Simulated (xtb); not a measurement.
The xtb input:
```
$ xtb mol.xyz --gfn 0 --uhf 1 --gbsa methanol --json

# file mol.xyz
15

C      2.44429592    -1.02503628    -0.30093565
O      1.31720491    -0.30874313    -0.56583977
C      0.46397681    -0.08288066     0.52738845
C     -0.78368637     0.65746024     0.03894765
C     -1.61108653    -0.22008434    -0.89623149
O     -1.50290815     1.02973766     1.19642637
H      2.49044820    -1.62960395     0.58697247
H      3.00838206    -1.27513126    -1.17673703
H      0.96317964     0.52974000     1.29056499
H      0.16839632    -1.03268951     0.99436903
H     -0.45232858     1.55679033    -0.50523325
H     -1.98942224    -1.08474277    -0.35488689
H     -2.45322875     0.33792816    -1.30164553
H     -0.98643999    -0.55931603    -1.71727797
H     -2.34435957     1.41231493     0.92416785
```

Question: Predict the total energy from GFN0-xTB with GBSA(methanol) (xtb).

Answer: -19.9184 Eh

Question: What partial charges in atom order does GFN0-xTB with GBSA(methanol) give?

Answer: C1 -0.19, O2 -0.38, C3 0.06, C4 0.29, C5 -0.57, O6 -0.73, H7 0.14, H8 0.17, H9 0.08, H10 0.08, H11 0.05, H12 0.21, H13 0.19, H14 0.21, H15 0.38
